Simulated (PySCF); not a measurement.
C₉H₆CrO₃, neutral, multiplicity 1.

```xyz
19

Cr     0.0000     0.0000     0.1089
C      1.2305    -0.7104    -1.6226
C      0.0000    -1.4089    -1.6045
C     -1.2305    -0.7104    -1.6226
C     -1.2201     0.7044    -1.6045
C      0.0000     1.4208    -1.6226
C      1.2201     0.7044    -1.6045
H      2.1737    -1.2550    -1.5882
H      0.0000    -2.4990    -1.5588
H     -2.1737    -1.2550    -1.5882
H     -2.1642     1.2495    -1.5588
H      0.0000     2.5099    -1.5882
H      2.1642     1.2495    -1.5588
O      2.1352     1.2328     1.8199
C      1.3030     0.7523     1.1799
O      0.0000    -2.4655     1.8199
C      0.0000    -1.5046     1.1799
O     -2.1352     1.2328     1.8199
C     -1.3030     0.7523     1.1799
```

Geometry optimised at B3LYP-D3(BJ)/def2-SVP. The multiplicity is an assumed one; no other spin state was optimised. The isomer is the one that the SMILES or the coordinates give; other isomers of the formula were not compared.

The numbers are results of PBE/pcSseg-1 (PySCF), not measurements. Non-relativistic, no solvent.

Computed absolute GIAO shielding of each atom: isotropic value and principal components (ppm):
```csv
atom,σ(iso),σ11,σ22,σ33,span
Cr1,-821.3,-1209.7,-1209.6,-44.6,1165.1
C2,90.6,18.3,75.3,178.1,159.8
C3,77.9,-0.1,60.8,173.0,173.1
C4,90.6,18.3,75.3,178.1,159.8
C5,77.9,-0.1,60.8,173.0,173.1
C6,90.6,18.3,75.3,178.1,159.8
C7,77.9,-0.1,60.8,173.0,173.1
H8,26.4,21.9,24.0,33.4,11.5
H9,26.0,22.1,24.0,31.9,9.8
H10,26.4,21.9,24.0,33.4,11.5
H11,26.0,22.1,24.0,31.9,9.8
H12,26.4,21.9,24.0,33.4,11.5
H13,26.0,22.1,24.0,31.9,9.8
O14,-94.8,-351.1,-300.4,367.1,718.1
C15,-50.9,-211.7,-196.0,254.9,466.5
O16,-94.8,-351.1,-300.4,367.1,718.1
C17,-50.9,-211.7,-196.0,254.9,466.5
O18,-94.8,-351.1,-300.4,367.1,718.1
C19,-50.9,-211.7,-196.0,254.9,466.5
```
